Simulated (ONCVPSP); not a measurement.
How hard is this actinium (Ac) ONCV potential?

| Property | Result |
| --- | --- |
| Element | Ac (Z = 89) |
| Generator | ONCVPSP 4.0.1 |
| Type | optimised norm-conserving Vanderbilt (ONCV) |
| Functional | LDA (Perdew-Wang 92) |
| Relativity | scalar-relativistic |
| Frozen core | [Xe] 4f14 5d10 |
| Valence charge | 11 |
| Reference configuration | 6s2 6p6 6d1 7s2 |
| Partial waves | 6s+7s: rc 2.80 bohr, ncon 4, nbas 8, qcut 3.7 1/bohr, 2 projectors; 6p: rc 2.50 bohr, ncon 4, nbas 8, qcut 6.6 1/bohr, 3 projectors, debl 3 Ha; 6d: rc 4.00 bohr, ncon 4, nbas 9, qcut 4 1/bohr, 2 projectors, debl 2.1 Ha; f scattering state at 0.06 Ha: rc 4.35 bohr, ncon 3, nbas 7, qcut 2.2 1/bohr, 2 projectors, debl 2.4 Ha |
| Local potential | polynomial inside 1.75 bohr (lpopt 3, dvloc0 0 Ha) |
| Core correction | none |

In the f channel the program set the typed energies aside and used -0.004, 2.396 Ha.

Problem. For each optimised wave give the share of its norm inside rc, the residual kinetic energy above qcut (Ha) and the cutoffs (Ha) for errors of 10, 1, 0.1 and 0.01 mHa per electron.

Solution.

```csv
wave,norm inside rc,residual KE,10 mHa,1 mHa,0.1 mHa,0.01 mHa
6s,0.979,3.4e-05,1.9,4.6,6.2,18.0
7s,0.123,9.5e-05,1.7,4.9,7.2,23.6
6p,0.809,1.3e-08,8.3,11.7,14.3,16.4
p projector 2,0.135,1.4e-07,10.3,13.8,16.4,18.6
p projector 3,0.113,1.4e-05,13.5,17.5,19.9,23.7
6d,0.689,5.1e-09,2.7,3.9,5.0,5.9
d projector 2,0.181,8.7e-07,4.2,5.5,6.5,7.2
f projector 1,0.921,8.4e-02,10.2,17.5,47.4,not reached
f projector 2,0.228,7.6e-01,4.1,11.4,18.8,36.7
```

The occupied waves need 12 Ha and 14 Ha for 1 and 0.1 mHa. Note: no bound ghost flagged; GHOST(+) flagged for s at 43.0 eV, p at 262.8 eV. 1 of 4 tests not solved or not reliable.

Run time: the ONCVPSP run behind this took 5.4 s of wall time on one thread (processor not recorded).
